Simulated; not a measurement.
All-electron atom: Po III in [Xe] 4f14 5d10 6p4 (not the ground configuration). Method: scalar-relativistic Kohn-Sham, SCAN, spin-polarised, spherical densities, finite nucleus; open shells are filled with parallel spins first (spin-orbit coupling, left out, can overturn this in heavy ions); meta-GGA in the generalised Kohn-Sham scheme; Fermi nuclear charge, rms radius 5.5628 fm; computed with a radial shooting solver on a logarithmic mesh with Libxc functionals.

Normalised radial functions P(r) = r R(r), r in bohr:

r	5p up
0.003119	0.0209
0.003632	0.0266
0.004228	0.0338
0.004883	0.0423
0.005684	0.0535
0.006617	0.0672
0.007703	0.0839
0.008968	0.1040
0.01036	0.1266
0.01206	0.1541
0.01404	0.1851
0.01634	0.2190
0.01902	0.2542
0.02197	0.2863
0.02558	0.3153
0.02978	0.3340
0.03466	0.3360
0.04035	0.3141
0.0466	0.2651
0.05425	0.1791
0.06316	0.0583
0.07353	-0.0898
0.0856	-0.2463
0.09965	-0.3829
0.1151	-0.4617
0.134	-0.4576
0.156	-0.3415
0.1816	-0.1170
0.2114	0.1772
0.2441	0.4513
0.2842	0.6493
0.3309	0.6752
0.3852	0.4909
0.4484	0.1228
0.5178	-0.3236
0.6029	-0.7764
0.7018	-1.1022
0.817	-1.2410
0.9512	-1.1831
1.098	-0.9925
1.279	-0.7239
1.489	-0.4675
1.733	-0.2655
2.018	-0.1319
2.349	-0.0542
2.713	-0.0214
3.158	-0.0067
3.676	-0.0016
4.28	-0.0003
4.982	0.0000
5.754	0.0000
6.699	0.0000
7.798	0.0000

5p up: eigenvalue -130.50 eV, 3 radial nodes at r = 0.0672, 0.193, 0.467 bohr, <r> = 0.920 bohr, 90 % of the charge inside 1.32 bohr.

Empty levels of this run are not shown, since the potential may be unsettled where no density lies.

Timing: the run behind this took 0.46 s (wall time) on one thread of Arm Neoverse N1. The host was shared with other jobs.
